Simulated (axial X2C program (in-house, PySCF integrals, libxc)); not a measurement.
## Spin–orbit effects along a row: molecules with Li, HF

Calculated with an in-house relativistic program for diatomic molecules, spin-free (one-electron X2C) or two-component (2c: spin–orbit coupling with atomic mean-field Coulomb and Gaunt terms, which also bring small scalar terms), in Dyall basis sets with cores contracted in-house; open shells are unrestricted.

Basis sets: At dyall-cv3z, Au dyall-cv3z, Cs dyall-cv3z, Ir dyall-cv3z, Li dyall-cv3z, Li dyall-v3z, Os dyall-v3z.

```csv
molecule,spin-free state,Re (Å),ωe (cm⁻¹),De (eV),2c state,Re 2c (Å),ωe 2c (cm⁻¹),De 2c (eV)
LiCs,"M_S = 0, Λ = 0",3.926,168.6,n/a,Ω = 0,3.925,168.7,n/a
LiOs,"M_S = 3/2, Λ = 0",2.446,381.3,0.01,Ω = 3/2,2.452,380.4,-0.20
LiIr,"M_S = 1, Λ = 2",2.479,356.4,0.62,Ω = 3,2.470,362.5,0.45
LiAu,"M_S = 0, Λ = 0",2.369,408.6,1.27,Ω = 0,2.367,410.7,1.29
LiAt,"M_S = 0, Λ = 0",2.503,462.1,2.51,Ω = 0,2.521,446.0,1.73
```

(1) Work out the shifts from the spin-free to the two-component result.

Each entry is the lowest single determinant of a limited PBE0 search at one distance. De goes to single-determinant-based atoms at the same level (for ions the charge split of lowest energy) and is withheld (n/a) where an atom does not fit its ground term or J level. Main or longest-lived isotopes. One determinant is a doubtful description, or other states lie close, for LiOs, LiIr; these need not be ground states, and all values refer to the states named. With several unpaired electrons the Ω given is that of one determinant, not necessarily of the lowest component.

Answers

(1) 

| molecule | 2c state | ΔRe (Å) | Δωe (cm⁻¹) | ΔDe (eV) |
| --- | --- | --- | --- | --- |
| LiCs | Ω = 0 | -0.001 | 0.1 | n/a |
| LiOs | Ω = 3/2 | 0.006 | -0.9 | -0.21 |
| LiIr | Ω = 3 | -0.009 | 6.1 | -0.17 |
| LiAu | Ω = 0 | -0.002 | 2.1 | 0.02 |
| LiAt | Ω = 0 | 0.018 | -16.1 | -0.78 |

Shifts of one unit in the last digit are rounding.

Time and hardware: 10 timed runs behind this (inputs of 2 atoms) needed 1.5 to 19 s of wall time each (median 7.4 s), on one thread of Arm Neoverse N1 or Arm Neoverse V1 (where recorded). Some hosts were shared with other jobs, which can slow a run.
